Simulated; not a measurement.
Ru4+, configuration [Ar] 3d10 4s1.75 4p6 4d4 5d0.25 (fractional occupations, a model configuration). All-electron calculation, Dirac Kohn-Sham, LDA (Slater exchange, Perdew-Wang correlation), spin-unpolarised, spherical densities, finite nucleus; open shells are shared between the two j in proportion to 2j + 1; Fermi nuclear charge, rms radius 4.4809 fm. Program: a radial shooting solver on a logarithmic mesh with Libxc functionals.

Unscreened Slater integrals over Kohn-Sham orbitals (cm^-1). Large and small components are both included. Empty in this configuration: 5s1/2.

integral          value
F0(5d5/2,5d5/2)   56612
F2(5d5/2,5d5/2)   30236
F4(5d5/2,5d5/2)   20716
F0(5d5/2,5d3/2)   56738
F2(5d5/2,5d3/2)   30304
G2(5d5/2,5d3/2)   30300
G4(5d5/2,5d3/2)   20758
F0(5d5/2,4d5/2)   72063
F2(5d5/2,4d5/2)   18833
F4(5d5/2,4d5/2)  8984.1
G0(5d5/2,4d5/2)  5214.9
G2(5d5/2,4d5/2)  6406.2
G4(5d5/2,4d5/2)  5242.9
F0(5d5/2,4d3/2)   72143
F2(5d5/2,4d3/2)   18733
G2(5d5/2,4d3/2)  6412.4
G4(5d5/2,4d3/2)  5235.7
F0(5d5/2,5s1/2)   65335
G2(5d5/2,5s1/2)   20006
F0(5d3/2,5d3/2)   56865
F2(5d3/2,5d3/2)   30374
F0(5d3/2,4d5/2)   72326
F2(5d3/2,4d5/2)   18961
G2(5d3/2,4d5/2)  6398.6
G4(5d3/2,4d5/2)  5247.9
F0(5d3/2,4d3/2)   72407
F2(5d3/2,4d3/2)   18860
G0(5d3/2,4d3/2)  5223.7
G2(5d3/2,4d3/2)  6409.2
F0(5d3/2,5s1/2)   65562
G2(5d3/2,5s1/2)   20442
F0(4d5/2,4d5/2)  145770
F2(4d5/2,4d5/2)   74199
F4(4d5/2,4d5/2)   49035
F0(4d5/2,4d3/2)  146320
F2(4d5/2,4d3/2)   74463
G2(4d5/2,4d3/2)   74430
G4(4d5/2,4d3/2)   49188
F0(4d5/2,5s1/2)   99941
G2(4d5/2,5s1/2)   17728
F0(4d3/2,4d3/2)  146890
F2(4d3/2,4d3/2)   74739
F0(4d3/2,5s1/2)  100090
G2(4d3/2,5s1/2)   17396
F0(5s1/2,5s1/2)   84336

The calculation behind this took 0.12 s of wall time on one thread (processor not recorded).
